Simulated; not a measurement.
Born–Oppenheimer molecular dynamics of C3H9BO3 (16 atoms, charge 0, multiplicity 1). It goes on from the last frame of an earlier run, with new velocities.

The calculation used an electronic-structure code, RKS PBE-D4/6-31G.

| Property | Result |
| --- | --- |
| ensemble | NVE (velocity Verlet) |
| time step | 0.5 fs |
| steps asked | 100 |
| starting velocities drawn for | 300 K |
| seed | 512271 |

First frame:

```xyz
16
Properties=species:S:1:pos:R:3
C 1.119 -1.066 2.139
B 1.766 -0.415 0.890
C 0.903 0.233 -0.387
O -0.434 -0.290 -0.496
C -1.352 0.380 -1.428
O -1.497 1.805 -1.089
O -2.726 -0.225 -1.236
H 1.197 -0.176 2.873
H 1.714 -1.838 2.602
H 0.080 -1.323 2.041
H 2.991 -0.345 0.768
H 1.024 1.335 -0.135
H 1.299 0.165 -1.445
H -0.979 0.231 -2.376
H -1.500 2.389 -1.858
H -2.534 -0.847 -0.420
```

**Question.** How far do the bonds stretch over the last three quarters of this one trajectory? (Pairs bonded in most of those frames.)

**Answer.** 
| bond | mean (Å) | spread (Å) | shortest | longest |
| --- | --- | --- | --- | --- |
| C1–B2 | 1.577 | 0.041 | 1.52 | 1.64 |
| C1–H8 | 1.118 | 0.028 | 1.07 | 1.17 |
| C1–H9 | 1.109 | 0.043 | 1.05 | 1.17 |
| C1–H10 | 1.103 | 0.021 | 1.07 | 1.13 |
| B2–C3 | 1.555 | 0.040 | 1.50 | 1.62 |
| B2–H11 | 1.217 | 0.021 | 1.18 | 1.25 |
| C3–O4 | 1.490 | 0.046 | 1.42 | 1.55 |
| C3–H12 | 1.120 | 0.026 | 1.08 | 1.17 |
| C3–H13 | 1.122 | 0.027 | 1.08 | 1.16 |
| O4–C5 | 1.411 | 0.019 | 1.38 | 1.44 |
| C5–O6 | 1.457 | 0.014 | 1.43 | 1.47 |
| C5–O7 | 1.435 | 0.072 | 1.32 | 1.54 |
| C5–H14 | 1.119 | 0.056 | 1.03 | 1.20 |
| O6–H15 | 0.993 | 0.030 | 0.95 | 1.03 |
| O7–H16 | 1.000 | 0.037 | 0.95 | 1.06 |

Mean temperature of the second half: 430 K. The conserved energy stayed within 0.25 meV per atom of its start (net change -0.035 meV per atom), so the integration is sound. The system heated up, since it started high on the potential surface and ran downhill. A run of 0.05 ps of so small a system gives no equilibrium averages. Limits of this set-up: no polarisation functions.

The run took 5.4 min on 1 thread of Arm Neoverse V2, on a shared host, peak memory 0.13 GiB.
